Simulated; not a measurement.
Trial structure: ZrF4 (intended: bonds Zr1–F2, Zr1–F3, Zr1–F4, Zr1–F5), all coordinates scaled by 0.88.

```xyz
5

Zr     0.0000     0.0000     0.0000
F      1.0557     0.7619    -0.9704
F      0.8013    -1.0210     0.9758
F     -1.0603    -0.8347    -0.9032
F     -0.7967     1.0937     0.8977
```
Charge 0, spin multiplicity 3.

Method: B3LYP (VWN5)/def2-TZVP with def2 ECPs, unrestricted.

After 28 energy evaluations the energy has fallen by 266.8 kcal/mol and the intended bonds are there. The end point (C2v): minimum.

Final geometry:
Bond lengths (Å): Zr1–F2 2.127, Zr1–F3 2.127, Zr1–F4 1.910, Zr1–F5 1.910; angles (°): F2–Zr1–F3 54.3, F2–Zr1–F4 117.5, F2–Zr1–F5 117.3, F3–Zr1–F4 117.3, F3–Zr1–F5 117.5, F4–Zr1–F5 117.6.

At the end point <S²> = 2.01. Spin–orbit coupling is left out, which matters for heavy atoms. The multiplicity was held at 3, which is an excited state: ground-state ZrF4 is a tetrahedral closed-shell (d⁰) singlet, not computed here. The C2v shape, with its narrow F2–Zr1–F3 angle, and the fall in energy belong to the triplet. Bonds are judged by distance (1.2 times the sum of covalent radii, 1.32 for bridging hydrogen, 1.5 where pieces are held stiffly; atoms across a flat four-ring of two O, N, S or halogen bridges, and doubly bridged s-block atoms, are not joined).
